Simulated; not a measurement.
Db8+, configuration [Rn] 5f11.

All-electron calculation, Dirac Kohn-Sham, PBE, spin-unpolarised, spherical densities, point nucleus; open shells are shared between the two j in proportion to 2j + 1. Program: a radial shooting solver on a logarithmic mesh with Libxc functionals.

Energy parts (hartree):
| part | energy |
|---|---|
| total | -39776.5617 |
| kinetic | 53893.9426 |
| electron-nucleus | -107087.6440 |
| Hartree | 14030.8262 |
| exchange-correlation | -613.6864 |

Orbitals (lengths in bohr, moments of r in powers of bohr; r(max) is where P^2 peaks):
[
 {"orbital": "1s1/2", "occ.": "2", "eigenvalue (hartree)": "-5951.143", "<r>": "0.01100", "<r^2>": "0.0001742", "r(max)": "0.006165"},
 {"orbital": "2s1/2", "occ.": "2", "eigenvalue (hartree)": "-1176.217", "<r>": "0.04529", "<r^2>": "0.002510", "r(max)": "0.03895"},
 {"orbital": "2p1/2", "occ.": "2", "eigenvalue (hartree)": "-1137.675", "<r>": "0.03589", "<r^2>": "0.001671", "r(max)": "0.02651"},
 {"orbital": "2p3/2", "occ.": "4", "eigenvalue (hartree)": "-858.6324", "<r>": "0.04810", "<r^2>": "0.002825", "r(max)": "0.03735"},
 {"orbital": "3s1/2", "occ.": "2", "eigenvalue (hartree)": "-312.3368", "<r>": "0.1191", "<r^2>": "0.01643", "r(max)": "0.1112"},
 {"orbital": "3p1/2", "occ.": "2", "eigenvalue (hartree)": "-295.0961", "<r>": "0.1111", "<r^2>": "0.01456", "r(max)": "0.1021"},
 {"orbital": "3p3/2", "occ.": "4", "eigenvalue (hartree)": "-228.5977", "<r>": "0.1328", "<r^2>": "0.02056", "r(max)": "0.1232"},
 {"orbital": "3d3/2", "occ.": "4", "eigenvalue (hartree)": "-203.3328", "<r>": "0.1136", "<r^2>": "0.01517", "r(max)": "0.09371"},
 {"orbital": "3d5/2", "occ.": "6", "eigenvalue (hartree)": "-191.1411", "<r>": "0.1197", "<r^2>": "0.01671", "r(max)": "0.09904"},
 {"orbital": "4s1/2", "occ.": "2", "eigenvalue (hartree)": "-88.96761", "<r>": "0.2563", "<r^2>": "0.07440", "r(max)": "0.2464"},
 {"orbital": "4p1/2", "occ.": "2", "eigenvalue (hartree)": "-80.96708", "<r>": "0.2530", "<r^2>": "0.07309", "r(max)": "0.2416"},
 {"orbital": "4p3/2", "occ.": "4", "eigenvalue (hartree)": "-62.51415", "<r>": "0.2936", "<r^2>": "0.09799", "r(max)": "0.2809"},
 {"orbital": "4d3/2", "occ.": "4", "eigenvalue (hartree)": "-50.47774", "<r>": "0.2861", "<r^2>": "0.09427", "r(max)": "0.2671"},
 {"orbital": "4d5/2", "occ.": "6", "eigenvalue (hartree)": "-47.31994", "<r>": "0.2973", "<r^2>": "0.1016", "r(max)": "0.2776"},
 {"orbital": "4f5/2", "occ.": "6", "eigenvalue (hartree)": "-31.47499", "<r>": "0.2780", "<r^2>": "0.08949", "r(max)": "0.2294"},
 {"orbital": "4f7/2", "occ.": "8", "eigenvalue (hartree)": "-30.57263", "<r>": "0.2833", "<r^2>": "0.09279", "r(max)": "0.2339"},
 {"orbital": "5s1/2", "occ.": "2", "eigenvalue (hartree)": "-24.76827", "<r>": "0.5141", "<r^2>": "0.2957", "r(max)": "0.4962"},
 {"orbital": "5p1/2", "occ.": "2", "eigenvalue (hartree)": "-21.38281", "<r>": "0.5269", "<r^2>": "0.3121", "r(max)": "0.5045"},
 {"orbital": "5p3/2", "occ.": "4", "eigenvalue (hartree)": "-16.35904", "<r>": "0.6089", "<r^2>": "0.4161", "r(max)": "0.5804"},
 {"orbital": "5d3/2", "occ.": "4", "eigenvalue (hartree)": "-11.53165", "<r>": "0.6533", "<r^2>": "0.4837", "r(max)": "0.6068"},
 {"orbital": "5d5/2", "occ.": "6", "eigenvalue (hartree)": "-10.79137", "<r>": "0.6791", "<r^2>": "0.5224", "r(max)": "0.6293"},
 {"orbital": "6s1/2", "occ.": "2", "eigenvalue (hartree)": "-7.20588", "<r>": "1.062", "<r^2>": "1.252", "r(max)": "1.001"},
 {"orbital": "6p1/2", "occ.": "2", "eigenvalue (hartree)": "-6.05247", "<r>": "1.138", "<r^2>": "1.444", "r(max)": "1.061"},
 {"orbital": "5f5/2", "occ.": "4.71429", "eigenvalue (hartree)": "-5.24375", "<r>": "0.8245", "<r^2>": "0.7907", "r(max)": "0.7020"},
 {"orbital": "5f7/2", "occ.": "6.28571", "eigenvalue (hartree)": "-5.10402", "<r>": "0.8418", "<r^2>": "0.8241", "r(max)": "0.7153"},
 {"orbital": "6p3/2", "occ.": "4", "eigenvalue (hartree)": "-4.99884", "<r>": "1.323", "<r^2>": "1.944", "r(max)": "1.234"},
 {"orbital": "6d3/2", "occ.": "0", "eigenvalue (hartree)": "-3.56667", "<r>": "1.572", "<r^2>": "2.757", "r(max)": "1.439"},
 {"orbital": "6d5/2", "occ.": "0", "eigenvalue (hartree)": "-3.44454", "<r>": "1.627", "<r^2>": "2.950", "r(max)": "1.494"},
 {"orbital": "7s1/2", "occ.": "0", "eigenvalue (hartree)": "-3.12963", "<r>": "2.083", "<r^2>": "4.786", "r(max)": "2.026"}
]

The highest occupied level is 6p3/2 at -136.03 eV. For comparison, the ionisation energy in NIST's Atomic Spectra Database is 145 eV (theoretical). In exact Kohn-Sham theory the highest level is minus the ionisation energy, but local and semilocal functionals leave it too shallow, through self-interaction and a potential that decays too fast; potentials with the right tail come closer. Summed over all electrons, <r^2> = 33.30 bohr^2, which gives a Langevin (diamagnetic) susceptibility term of -26.4 x 10^-6 cm^3/mol.

Beside tabulated values, note that spin-unpolarised runs miss the spin-polarisation part of the exchange energy of open shells.

The run behind this needed 0.24 s (wall time) on one thread (processor not recorded).
